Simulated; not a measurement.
## Nudged elastic band run: H2OSb, charge -1

The input (input.yaml):

```yaml
crystal:
  periodic: [false, false, false]
  atoms:
    - { symbol: O, position_ang: [-1.756132, -0.284545, -0.12058] }
    - { symbol: Sb, position_ang: [0.073624, -0.242236, -0.610765] }
    - { symbol: H, position_ang: [0.991923, -0.863471, 0.830747] }
    - { symbol: H, position_ang: [0.690585, 1.390252, -0.099402] }
total_charge: -1
magnetization:
  spin_polarized: true
basis:
  gaussian: { orbitals: def2-SVP }
hamiltonian:
  xc: b3lyp
neb:
  order_check: false
  images: 5
  f_tol: 0.05
  max_iterations: 60
  final_atoms:
    - { symbol: O, position_ang: [-0.99704475, 0.62304574, -0.0542601] }
    - { symbol: Sb, position_ang: [0.3692311, -0.84492196, -0.71574063] }
    - { symbol: H, position_ang: [1.07844826, -1.19569636, 0.86639816] }
    - { symbol: H, position_ang: [-0.45063462, 1.41757258, -0.09639742] }
  initial_path:
    images:
      - { positions_ang: [[-1.756132, -0.284545, -0.12058], [0.073624, -0.242236, -0.610765], [0.991923, -0.863471, 0.830747], [0.690585, 1.390252, -0.099402]] }
      - { positions_ang: [[-1.60338894, -0.08951358, -0.11145551], [0.15808219, -0.22990782, -0.62770501], [1.03591308, -0.8901498, 0.85187759], [0.40939368, 1.2095712, -0.11271707]] }
      - { positions_ang: [[-1.45064589, 0.10551785, -0.10233103], [0.24254038, -0.21757965, -0.64464502], [1.07990315, -0.9168286, 0.87300819], [0.12820236, 1.0288904, -0.12603215]] }
      - { positions_ang: [[-1.29790283, 0.30054927, -0.09320654], [0.32699857, -0.20525147, -0.66158502], [1.12389323, -0.9435074, 0.89413878], [-0.15298896, 0.84820961, -0.13934722]] }
      - { positions_ang: [[-1.19761681, 0.40804809, -0.0802244], [0.34107608, -0.41847497, -0.67963689], [1.10874491, -1.02757039, 0.88489191], [-0.25220418, 1.03799726, -0.12503062]] }
      - { positions_ang: [[-1.09733078, 0.51554691, -0.06724225], [0.35515359, -0.63169846, -0.69768876], [1.09359659, -1.11163337, 0.87564503], [-0.3514194, 1.22778492, -0.11071402]] }
      - { positions_ang: [[-0.99704475, 0.62304574, -0.0542601], [0.3692311, -0.84492196, -0.71574063], [1.07844826, -1.19569636, 0.86639816], [-0.45063462, 1.41757258, -0.09639742]] }
```

Command:

```bash
$ dft run input.yaml --threads 1 --pin off --max-ram 2048MiB --backend cpu --events-out ev --progress --plain --runs-dir out
```

Output, in part (warnings, iteration lines, the closing report on the highest movable image, with atoms numbered from 0):

```
NEB end point (image 0): max|allowed force component| = 3.690e-3 eV/Å (the criterion of neb.relax_end_points is 1.000e-2)
NEB end point (image 6): max|allowed force component| = 1.719e-3 eV/Å (the criterion of neb.relax_end_points is 1.000e-2)
NEB iter   1: max|band force component| = 1.633e1 eV/Å  barrier→ = 5.6465 eV  barrier← = 6.5202 eV  Δτ_max = 0.1965 Å  (216 SCF iters)
NEB iter   2: max|band force component| = 3.911e0 eV/Å  barrier→ = 2.2623 eV  barrier← = 3.1361 eV  Δτ_max = 0.1448 Å  (186 SCF iters)
NEB iter   3: max|band force component| = 1.599e0 eV/Å  barrier→ = 1.8453 eV  barrier← = 2.7191 eV  Δτ_max = 0.0329 Å  (177 SCF iters)
NEB iter   4: max|band force component| = 7.874e-1 eV/Å  barrier→ = 1.7575 eV  barrier← = 2.6312 eV  Δτ_max = 0.0391 Å  (189 SCF iters)
NEB iter   5: max|band force component| = 4.725e-1 eV/Å  barrier→ = 1.7183 eV  barrier← = 2.5920 eV  CI = image 3  Δτ_max = 0.0407 Å  (191 SCF iters)
NEB iter   6: max|band force component| = 2.482e-1 eV/Å  barrier→ = 1.7342 eV  barrier← = 2.6080 eV  CI = image 3  Δτ_max = 0.0075 Å  (194 SCF iters)
NEB iter   7: max|band force component| = 1.685e-1 eV/Å  barrier→ = 1.7342 eV  barrier← = 2.6079 eV  CI = image 3  Δτ_max = 0.0025 Å  (179 SCF iters)
NEB iter   8: max|band force component| = 7.571e-3 eV/Å  barrier→ = 1.7341 eV  barrier← = 2.6079 eV  CI = image 3  Δτ_max = 0.0000 Å  (389 SCF iters)
Total energy: -8615.11752552 eV, -316.5997295264 hartree
Atom 0 at    -1.480011     0.218958    -0.128413 Å, force     0.005802    -0.000247    -0.000963 eV/Å
Atom 1 at     0.394914    -0.403311    -0.667451 Å, force    -0.001743    -0.002365     0.002880 eV/Å
Atom 2 at     1.145866    -0.968421     0.867425 Å, force    -0.001475     0.000953    -0.002781 eV/Å
Atom 3 at    -0.060770     1.152774    -0.071561 Å, force    -0.002584     0.001658     0.000865 eV/Å
Dipole moment:     0.623280    -0.167352    -0.377154 e Å
```

The forces met the threshold. Neighbouring images differ by up to 1.5 eV, so the band resolves the path poorly. A vibrational analysis at the climbing image gives one clearly imaginary mode, 1309i cm⁻¹: a first-order saddle point. The orbitals stay closed-shell, which can raise the energy where a bond breaks towards radicals; this wasn't checked here. Limits of this set-up: an anion without diffuse functions, the dipole of an ion depends on the origin.

Final band (atoms are numbered from 1 in the order of the input):

| image | path coordinate (Å) | energy (kcal/mol) | Sb2–H4 (Å) | O1–H4 (Å) |
| --- | --- | --- | --- | --- |
| 0 | 0.00 | 0.0 | 1.82 | 2.97 |
| 1 | 0.36 | 5.6 | 1.75 | 2.57 |
| 2 | 0.72 | 24.2 | 1.70 | 2.13 |
| 3 | 1.07 | 40.0 | 1.73 | 1.70 |
| 4 | 1.40 | 20.3 | 1.86 | 1.29 |
| 5 | 1.72 | -15.1 | 2.16 | 0.98 |
| 6 | 2.04 | -20.1 | 2.48 | 0.97 |

Time of the run: 110 s on 1 thread of Arm Neoverse V1, on a shared host, peak memory 0.21 GiB.
